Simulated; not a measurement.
Reactions of C$_{8}$H$_{18}$, SMILES `CCCCCC(C)C`.

Calculated with an electronic-structure code (gas phase, PBE0-D4/def2-TZVP geometries, no zero-point term in ΔE). CCSD(T)/CBS is the MP2 limit (def2-TZVPP, def2-QZVPP) plus CCSD(T) − MP2 in def2-TZVPP, frozen cores. This one scheme is used for every species. Functionals use def2-TZVPP. B3LYP here is the variant with VWN-RPA as its local correlation; programs differ in this. Elements past krypton have def2 core potentials. For Hf, I outer-core shells are correlated without core-valence functions, which leaves a few kJ/mol of doubt a bond. Scalar relativity is left out up to krypton. One conformer a species, not always the lowest.

```tsv
reaction	MP2/CBS(def2) (kJ/mol)	B3LYP-D4 (kJ/mol)	CCSD(T)/CBS(def2) (kJ/mol)
`CCCCCC(C)C` + `CC(C)CCS` → `CC(C)CCSCCC(C)C` + propane	-2	-1	2
`CCCCCC(C)C` + `C=CCS` → `C=CCSCC` + `CCCC(C)C`	-12	-10	-7
`CCCCCC(C)C` + `C=CCC` → `C=C(CC)CC` + `CCCC(C)C`	-13	-11	-10
`CCCCCC(C)C` + H₂O → `CC(C)CCO` + propane	56	36	49
`CCCCCC(C)C` + HI → `CCCI` + `CCC(C)C`	-12	-6	-6
`CCCCCC(C)C` + `[NH2][Hf]([Cl])([Cl])[Cl]` → `CC(C)[NH][Hf]([Cl])([Cl])[Cl]` + `CCCCC`	15	12	15
`CCCCCC(C)C` + H₂ → `CCCCC` + propane	-46	-60	-52
`CCCCCC(C)C` + `[NH2][Zn][OH]` → `C[O][Zn][NH2]` + `CCCCCCC`	83	62	75
`CCCCCC(C)C` + H₂S → `CC(C)CS` + `CCCC`	5	2	7
`CCCCCC(C)C` → `CCC(C)CC(C)C`	-5	-1	-3
```

Largest T1 diagnostic: 0.017, for `[NH2][Zn][OH]`.

Wall times of runs on species here (2 to 16 atoms): CCSD(T)/def2-QZVPP single point (4 runs), 0.15 to 8 s each on 2 threads; PBE0-D4/def2-TZVP vibrational analysis (13 runs), 0.15 s to 3.8 min each on 2 to 5 threads, plus one NVIDIA H100 GPU for 2 of the runs. They ran on various AMD EPYC and Arm Neoverse processors (where recorded). Some hosts and some GPUs were shared, so the times are rough. The program was a development build.
